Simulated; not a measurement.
`CO[Si](N)([SiH3])Cl` + `C=C` → `C=C[Si](N)(Cl)OC` + SiH₄  (formal exchange of groups at the Si–Si bond)

Computed with an electronic-structure code on PBE0-D4/def2-TZVP structures; ΔE is electronic, products minus reactants. CBS: MP2 limit from def2 TZ/QZ plus the TZ coupled-cluster correction, frozen cores. This one scheme is used for every species. One conformer a species, not always the lowest.

```tsv
species	HF/def2-QZVPP energy (Eh)
`CO[Si](N)([SiH3])Cl`	-1209.48321
`C=C`	-78.07027
`C=C[Si](N)(Cl)OC`	-996.29304
SiH₄	-291.26782
```

Work out ΔE.

ΔE = (-996.29304) + (-291.26782) − (-1209.48321) − (-78.07027) = -0.00738 Eh = -0.20 eV. CCSD(T)/CBS gives -0.14 eV.

Largest T1 diagnostic among the species: 0.011.

From PBE to PBE0 (25 % exact exchange), in def2-TZVPP and without D4, ΔE moves by −0.05 eV.

Wall times of runs on species here: PBE0-D4/def2-TZVP relaxation (4 runs), 2 to 64 s each. They ran on 2 threads of AMD EPYC 7R13 (where recorded), plus one NVIDIA H100 GPU for 2 of the runs. Some shared hosts and GPUs; development build.
